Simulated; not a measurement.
Reaction (redistribution): `BB(C)OC` + `[Cl][Al]1[CH2][O]1` → `BB(C)Cl` + `C[O][Al]1[CH2][O]1`

Isolated molecules relaxed with PBE0-D4/def2-TZVP; ΔE leaves out vibrations. CCSD(T)/CBS is the MP2 limit (def2-TZVPP, def2-QZVPP) plus CCSD(T) − MP2 in def2-TZVPP, frozen cores. One conformer a species, not always the lowest.

| species | HF/CBS(def2) energy (Eh) |
| --- | --- |
| `BB(C)OC` | -204.72467 |
| `[Cl][Al]1[CH2][O]1` | -815.44521 |
| `BB(C)Cl` | -549.72490 |
| `C[O][Al]1[CH2][O]1` | -470.42141 |

(1) Work out ΔE.

Largest T1 diagnostic among the species: 0.014.

Results:

(1) ΔE = (-549.72490) + (-470.42141) − (-204.72467) − (-815.44521) = 0.02357 Eh = +14.8 kcal/mol. CCSD(T)/CBS gives +15.4 kcal/mol.

Wall times of runs on species here: PBE0-D4/def2-TZVP vibrational analysis (2 runs), 74 s to 2.2 min each. They ran on 2 threads of Arm Neoverse V1. Shared hosts; development build.
